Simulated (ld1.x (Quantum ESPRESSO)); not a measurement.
**PW91 PAW dataset for promethium (Pm), scalar-relativistic all-electron reference.**

```json
{
  "Element": "promethium (Pm)",
  "Generator": "ld1.x (Quantum ESPRESSO) 7.5",
  "Type": "PAW",
  "Functional": "PW91",
  "Relativity": "scalar-relativistic",
  "Frozen core": "[Kr]",
  "Valence charge": "25",
  "Reference configuration": "4d10 4f5 5s2 5p6 5d0 6s1.5 6p0 (charge +0.5)",
  "Partial waves": "5s (bound): rcut 2.35, rcutus 2.65 bohr; 6s (bound): rcut 2.35, rcutus 2.65 bohr; 5p (bound): rcut 2.20, rcutus 2.60 bohr; 6p (bound, empty): rcut 2.20, rcutus 2.60 bohr; 4d (bound): rcut 0.30, rcutus 0.35 bohr; 5d (bound, empty): rcut 0.30, rcutus 0.35 bohr; 4f (bound): rcut 1.30, rcutus 1.55 bohr; 4f channel at 0.8 Ry: rcut 1.30, rcutus 1.55 bohr",
  "Local potential": "all-electron potential smoothed inside 0.60 bohr (lloc = -1)",
  "Core correction": "Bessel-smoothed model core inside 0.35 bohr",
  "Augmentation charge": "BESSEL, radius 0.35 bohr"
}
```

All-electron outer shells of the reference configuration (PW91, scalar-relativistic, ld1.x):

```json
{"shell": "4s", "level (eV)": "-320.23", "outermost node (bohr)": "0.31", "outermost maximum (bohr)": "0.55"}
{"shell": "4p", "level (eV)": "-239.56", "outermost node (bohr)": "0.31", "outermost maximum (bohr)": "0.58"}
{"shell": "4d", "level (eV)": "-125.65", "outermost node (bohr)": "0.29", "outermost maximum (bohr)": "0.60"}
{"shell": "5s", "level (eV)": "-44.82", "outermost node (bohr)": "0.70", "outermost maximum (bohr)": "1.29"}
{"shell": "5p", "level (eV)": "-25.60", "outermost node (bohr)": "0.75", "outermost maximum (bohr)": "1.46"}
{"shell": "6s", "level (eV)": "-5.89", "outermost node (bohr)": "1.73", "outermost maximum (bohr)": "3.58"}
{"shell": "4f", "level (eV)": "-5.07", "outermost node (bohr)": "–", "outermost maximum (bohr)": "0.64"}
{"shell": "5d", "level (eV)": "-4.45", "outermost node (bohr)": "0.86", "outermost maximum (bohr)": "2.17"}
{"shell": "6p", "level (eV)": "-3.20", "outermost node (bohr)": "2.08", "outermost maximum (bohr)": "4.66"}
```

Task: Is a potential produced?

Result: No. ld1.x (Quantum ESPRESSO) 7.5 stopped with "new_paw_hamiltonian: negative rho": the pseudo-density turned negative during the self-consistent test, most likely because a state had been found with a wrong node count and its wave set to zero before. Before that it printed "Warning: n=3, l=2 expected 0 nodes, found 1".

Cost: the run behind this lasted 0.7 s of wall time on one thread (processor not recorded).
